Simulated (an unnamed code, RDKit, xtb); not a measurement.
System: C$_{3}$H$_{8}$Se$_{2}$ (charge 0, singlet). SMILES: [SeH]C(C)(C)[SeH]

Atoms: C1, C2, C3, Se4, Se5, H6, H7, H8, H9, H10, H11, H12, H13. Bonds: C1-C2, C1-H6, C1-H7, C1-H8, C2-C3, C2-Se4, C2-Se5, C3-H9, C3-H10, C3-H11, Se4-H12, Se5-H13.

Optimised bond lengths (Å) and angles (degrees) at several levels: GFN-FF with xtb; UFF with RDKit; HF/def2-TZVP with the unnamed code; SVWN5/def2-TZVP with the unnamed code; r2SCAN/def2-TZVP with the unnamed code; B3LYP-D3(BJ)/def2-TZVP with the unnamed code; PBE0/def2-TZVP with the unnamed code.

| coordinate | GFN-FF | UFF | HF/def2-TZVP | SVWN5/def2-TZVP | r2SCAN/def2-TZVP | B3LYP-D3(BJ)/def2-TZVP | PBE0/def2-TZVP |
|---|---|---|---|---|---|---|---|
| C1-C2 | 1.518 | 1.530 | 1.527 | 1.504 | 1.521 | ___ | 1.519 |
| C1-H6 | 1.091 | 1.111 | 1.083 | 1.102 | 1.092 | ___ | 1.092 |
| C1-H7 | 1.090 | 1.111 | 1.082 | 1.101 | 1.091 | ___ | 1.091 |
| C1-H8 | 1.091 | 1.111 | 1.086 | 1.106 | 1.096 | ___ | 1.095 |
| C2-Se4 | 1.969 | 1.955 | 1.976 | 1.964 | 1.989 | ___ | 1.975 |
| Se4-H12 | 1.448 | 1.537 | 1.454 | 1.479 | 1.468 | ___ | 1.468 |
| C2-C1-H6 | 110.8 | 110.4 | 109.8 | 109.8 | 109.7 | ___ | 109.8 |
| C2-C1-H7 | 110.5 | 110.2 | 111.7 | 111.9 | 111.8 | ___ | 111.8 |
| C2-C1-H8 | 110.8 | 110.4 | 110.2 | 110.2 | 110.0 | ___ | 110.2 |
| H6-C1-H7 | 108.1 | 108.5 | 108.3 | 108.1 | 108.3 | ___ | 108.2 |
| H6-C1-H8 | 108.4 | 108.7 | 108.4 | 108.4 | 108.5 | ___ | 108.4 |

Question: What belongs in the gaps?

Answer: 
- C1-C2, B3LYP-D3(BJ)/def2-TZVP: 1.523
- C1-H6, B3LYP-D3(BJ)/def2-TZVP: 1.091
- C1-H7, B3LYP-D3(BJ)/def2-TZVP: 1.089
- C1-H8, B3LYP-D3(BJ)/def2-TZVP: 1.094
- C2-Se4, B3LYP-D3(BJ)/def2-TZVP: 1.996
- Se4-H12, B3LYP-D3(BJ)/def2-TZVP: 1.470
- C2-C1-H6, B3LYP-D3(BJ)/def2-TZVP: 109.8
- C2-C1-H7, B3LYP-D3(BJ)/def2-TZVP: 111.8
- C2-C1-H8, B3LYP-D3(BJ)/def2-TZVP: 110.2
- H6-C1-H7, B3LYP-D3(BJ)/def2-TZVP: 108.2
- H6-C1-H8, B3LYP-D3(BJ)/def2-TZVP: 108.4
